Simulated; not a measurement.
Reactions of `CN=C(C)Cl`.

Gas-phase electronic energies from the program, PBE0-D4/def2-TZVP geometries. CBS: MP2 limit from def2 TZ/QZ plus the TZ coupled-cluster correction, frozen cores. This one scheme is used for every species. Double bonds are as drawn, so ΔE can hold a change between cis and trans. DFT in def2-TZVPP. B3LYP here is the variant with VWN-RPA as its local correlation; programs differ in this. For Ge, Se outer-core shells are correlated without core-valence functions, which leaves a few kJ/mol of doubt a bond. Scalar relativity is left out up to krypton. One conformer a species, not always the lowest.

| reaction | B3LYP-D4 (kJ/mol) | CCSD(T)/CBS(def2) (kJ/mol) |
| --- | --- | --- |
| `C/N=C(/C)Cl` + HCl → `CN=C(Cl)Cl` + CH₄ | 39 | 46 |
| `C/N=C(/C)Cl` + `O[Si]O` → `CO[Si]O` + `C/N=C/Cl` | 87 | 94 |
| `C/N=C(/C)Cl` + `N=CCO` → `COCC=N` + `CC(=N)Cl` | 41 | 42 |
| `C/N=C(/C)Cl` + `[CH3][GeH2][SH]` → `C[S][GeH2][CH3]` + `C/N=C/Cl` | 51 | 50 |
| `C/N=C(/C)Cl` + `O[SiH2][SeH]` → `C[Se][SiH2]O` + `CC(=N)Cl` | -6 | -10 |
| `C/N=C(/C)Cl` + H₂O → `C/N=C(\C)O` + HCl | -9 | -6 |

Largest T1 diagnostic: 0.015, for `O[Si]O`.

Wall-clock times of runs on species here (2 to 12 atoms): PBE0-D4/def2-TZVPP single point (16 runs), 0.2 to 5.5 s each; PBE0-D4/def2-TZVP vibrational analysis (14 runs), 0.8 s to 3.5 min each. They ran on 2 to 4 threads of various AMD EPYC, Arm Neoverse and Intel Xeon processors (where recorded). Some hosts were shared with other jobs. The program was a development build.
